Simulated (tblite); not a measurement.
Species: C₆H₇ClNO (doublet state).
SMILES with atom numbers: `[CH2:1]=[C:2]([CH2:3]/[CH:4]=[CH:5]/[Cl:6])[C:7]([NH:8])=[O:9]` (hydrogens: H10, H11 on C1; H12, H13 on C3; H14 on C4; H15 on C5; H16 on N8)

Structure optimised with GFN2-xTB, isolated species. This method treats the open shell by occupation alone, without spin polarisation.

Problem. List the bond lengths, angles and torsions at this level.

Solution. 
| bond | length (Å) | order |
| --- | --- | --- |
| C1=C2 | 1.325 | double |
| C2–C3 | 1.495 | single |
| C3–C4 | 1.482 | single |
| C4=C5 | 1.330 | double |
| C5–Cl6 | 1.710 | single |
| C2–C7 | 1.494 | single |
| C7–N8 | 1.307 | single |
| C7=O9 | 1.235 | double |
| C1–H10 | 1.077 | single |
| C1–H11 | 1.077 | single |
| C3–H12 | 1.123 | single |
| C3–H13 | 1.092 | single |
| C4–H14 | 1.081 | single |
| C5–H15 | 1.079 | single |
| N8–H16 | 1.013 | single |

Orders are formal, as drawn. A selection of angles:
| angle | degrees |
| --- | --- |
| C1–C2–C3 | 127.2 |
| C1–C2–C7 | 121.1 |
| C3–C2–C7 | 111.6 |
| C2–C3–C4 | 116.4 |
| C3–C4–C5 | 123.9 |
| C4–C5–Cl6 | 122.6 |
| C2–C7–N8 | 113.4 |
| C2–C7–O9 | 125.4 |
| N8–C7–O9 | 121.2 |
| H16–N8–C7 | 117.2 |

Dihedral angles: C1–C2–C3–C4 -66° (synclinal); C2–C3–C4–C5 -17° (synperiplanar); C3–C4–C5–Cl6 -179° (antiperiplanar); C1–C2–C7–N8 -178° (antiperiplanar); H16–N8–C7–C2 180° (antiperiplanar). The mirror-image conformer, all signs reversed, is as good.

Of the pairs four or more bonds apart, N8···H12 is among the closest relative to their van der Waals radii: 1.83 Å, 66 % of the sum of Bondi's values. C5 (carbon bonded to C, Cl and H) is planar (angles 123.1°, 122.6° and 114.3°, sum 360.0°, 0.00 Å off the plane of its three neighbours). C7 (carbon bonded to C, N and O) is planar (angles 125.4°, 121.2° and 113.4°, sum 360.0°, 0.00 Å off the plane of its three neighbours). The C–C distances run from 1.325 Å (C1=C2, drawn double) to 1.495 Å (C2–C3, drawn single), a spread of 0.170 Å. C1 (carbon bonded to C and 2 H) is planar (angles 122.0°, 120.3° and 117.6°, sum 360.0°, 0.00 Å off the plane of its three neighbours). C4 (carbon bonded to 2 C and H) is planar (angles 123.9°, 119.8° and 116.2°, sum 360.0°, 0.01 Å off the plane of its three neighbours). C2 (carbon bonded to 3 C) is planar (angles 127.2°, 121.1° and 111.6°, sum 360.0°, 0.00 Å off the plane of its three neighbours).

Point group: C1 (no symmetry element, even within 0.4 Å). Its GFN2-xTB frequencies are all real (lowest 29 cm⁻¹). Torsions: C1–C2–C3–C4 -66°, C2–C3–C4–C5 -17°, C1–C2–C7–N8 -178°, C2–C7–N8–H 180°.

On one thread, Arm Neoverse V2 (aarch64), on a shared host, this took 0.79 s. That covers the optimisation of the geometry.

All values are computed, not measured.
